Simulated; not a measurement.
The einsteinium ion Es22+, configuration [Xe] 4f14 5d9. Calculated with a radial shooting solver on a logarithmic mesh with Libxc functionals: scalar-relativistic Kohn-Sham, PBEsol, spin-polarised, spherical densities, finite nucleus; open shells are filled with parallel spins first (spin-orbit coupling, left out, can overturn this in heavy ions); Fermi nuclear charge, rms radius 5.85 fm (estimated from 0.836 A^(1/3) + 0.57 fm).

Unscreened Slater integrals over Kohn-Sham orbitals (hartree). They are taken over the spin-up orbitals.

integral,value
"F0(5d,5d)",1.2930
"F2(5d,5d)",0.68876
"F4(5d,5d)",0.47563
"F0(5d,5p)",1.3534
"F2(5d,5p)",0.71674
"G1(5d,5p)",0.90116
"G3(5d,5p)",0.57401
"F0(5d,5s)",1.4101
"G2(5d,5s)",0.64207
"F0(5p,5p)",1.4269
"F2(5p,5p)",0.77013
"F0(5p,5s)",1.4977
"G1(5p,5s)",0.98402
"F0(5s,5s)",1.5864

Derived for the open shells (J is the average intra-shell exchange parameter used in DFT+U). 5d: Racah B = F2/49 - 5 F4/441 = 0.008664 hartree, C = 35 F4/441 = 0.03775 hartree, C/B = 4.36, F4/F2 = 0.691, J = (F2 + F4)/14 = 0.08317 hartree.

Time and hardware: the run behind this took 0.26 s on one thread (processor not recorded).
